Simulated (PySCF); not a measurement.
## Electron correlation in Th⁷³⁺ (thorium, charge +73)

[Ne] 3s2 3p5, 2P determinant. Computed with PySCF 2.14 in an uncontracted even-tempered set (17 s from 24 bohr⁻², ratio 2.5; 13 p from 31 bohr⁻², ratio 2.5; 4 d from 120 bohr⁻², ratio 2.7; 4 f from 190 bohr⁻², ratio 2.7), with scalar relativity by spin-free X2C-1e. Frozen: 1s2; 15 electrons correlated; the 19 highest virtual orbitals of each spin left out.

```json
{"level": "CCSD", "correlation energy (mhartree)": "-712.22"}
{"level": "(T)", "correlation energy (mhartree)": "-0.47"}
{"level": "CCSD(T)", "correlation energy (mhartree)": "-712.69"}
```

Diagnostics: T1 = 0.00017, D1 = 0.0007, largest double amplitude 0.011.

Spin-orbit coupling, absent here, splits the open shell strongly.

Cost of the coupled-cluster step: roughly 60 core-seconds, for 15 correlated electrons.

Iterations:

```
CC2 = 0
CCSD nocc = (np.int64(8), np.int64(7)), nmo = (84, 84)
frozen orbitals [[0, 85, 86, 87, 88, 89, 90, 91, 92, 93, 94, 95, 96, 97, 98, 99, 100, 101, 102, 103], [0, 85, 86, 87, 88, 89, 90, 91, 92, 93, 94, 95, 96, 97, 98, 99, 100, 101, 102, 103]]
max_cycle = 100
direct = 0
conv_tol = 1e-08
conv_tol_normt = 1e-06
diis_space = 8
diis_start_cycle = 0
Init t2, MP2 energy = -0.703241765572006
Init E_corr(UCCSD) = -0.703241765572009
cycle = 1  E_corr(UCCSD) = -0.711239890981226  dE = -0.00799812541  norm(t1,t2) = 0.00277905
cycle = 2  E_corr(UCCSD) = -0.71212895702099  dE = -0.00088906604  norm(t1,t2) = 0.000305301
cycle = 3  E_corr(UCCSD) = -0.712225471054843  dE = -9.65140339e-05  norm(t1,t2) = 3.68684e-05
cycle = 4  E_corr(UCCSD) = -0.712224812798352  dE = 6.58256491e-07  norm(t1,t2) = 1.01443e-06
cycle = 5  E_corr(UCCSD) = -0.712224804364158  dE = 8.4341939e-09  norm(t1,t2) = 2.10851e-08
UCCSD converged
E(UCCSD) = -19885.89529922326  E_corr = -0.7122248043641579
UCCSD(T) correction = -0.000466235826367468
```

At this charge the one-electron X2C treatment keeps the bare 1/r₁₂, with no two-electron picture change or Breit term. The effect here is smaller than on the frozen 1s shell; and a scalar Hamiltonian misses the large spin-orbit splitting of the p shells, which matters for ns² → np² pairs.
